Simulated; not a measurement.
The numbers below are computed, except where a source is named.
Mt I, 109 electrons, occupied as [Rn] 5f14 6d7 7s1 6f1 (a chosen configuration; the ground configuration is not known).

Code: a radial shooting solver on a logarithmic mesh with Libxc functionals. Model: scalar-relativistic Kohn-Sham, AM05, spin-polarised, spherical densities, finite nucleus; open shells are filled with parallel spins first (spin-orbit coupling, left out, can overturn this in heavy ions); Fermi nuclear charge, rms radius 6.02 fm (estimated from 0.836 A^(1/3) + 0.57 fm).

Energy parts (eV):
total: -1185595.65
kinetic: 1532874.76
electron-nucleus: -3127145.02
Hartree: 425782.94
exchange-correlation: -17108.33

Orbitals (lengths in bohr, moments of r in powers of bohr; r(90%) holds 90 % of the orbital's charge):
orbital  occ.  eigenvalue (eV)  r(90%)
1s up       1        -178356.9  0.0196
1s down     1        -178356.9  0.0196
2s up       1        -35826.94  0.0685
2s down     1        -35826.85  0.0685
2p up       3        -27454.01  0.0709
2p down     3        -27453.93  0.0709
3s up       1        -9527.637   0.167
3s down     1        -9527.590   0.167
3p up       3        -7284.171   0.182
3p down     3        -7284.124   0.182
3d up       5        -5838.579   0.173
3d down     5        -5838.509   0.173
4s up       1        -2677.141   0.345
4s down     1        -2677.059   0.345
4p up       3        -1950.163   0.387
4p down     3        -1950.082   0.387
4d up       5        -1399.940   0.408
4d down     5        -1399.848   0.408
4f up       7        -876.8796   0.402
4f down     7        -876.7919   0.402
5s up       1        -675.5898   0.673
5s down     1        -675.4137   0.673
5p up       3        -435.1498   0.780
5p down     3        -434.9862   0.780
5d up       5        -237.6341   0.902
5d down     5        -237.4567   0.902
5f up       7         -56.7227    1.18
5f down     7         -56.3589    1.18
6s up       1        -119.1294    1.41
6s down     1        -118.4088    1.41
6p up       3         -57.9839    1.81
6p down     3         -56.5955    1.79
6d up       5         -13.2203    2.89
6d down     2         -11.0541    2.93
6f up       1          -0.4726    22.9
7s up       1         -14.7904    3.63

The highest occupied level is 6f up at -0.473 eV. Spin moment in Bohr magnetons: 5. Summed over all electrons, <r^2> = 376.4 bohr^2, which gives a Langevin (diamagnetic) susceptibility term of -298 x 10^-6 cm^3/mol. The spin density at the nucleus is 1218 e/bohr^3 (1s 3, 2s -5, 3s 2, 4s 2, 5s 1, 6s -91, 7s 1306). The electron density at the nucleus is 3.065e+07 e/bohr^3 (large components only).

Empty levels of this run are not shown, since the potential may be unsettled where no density lies.

Cost: the run behind this needed 0.69 s (wall time) on one thread (processor not recorded).
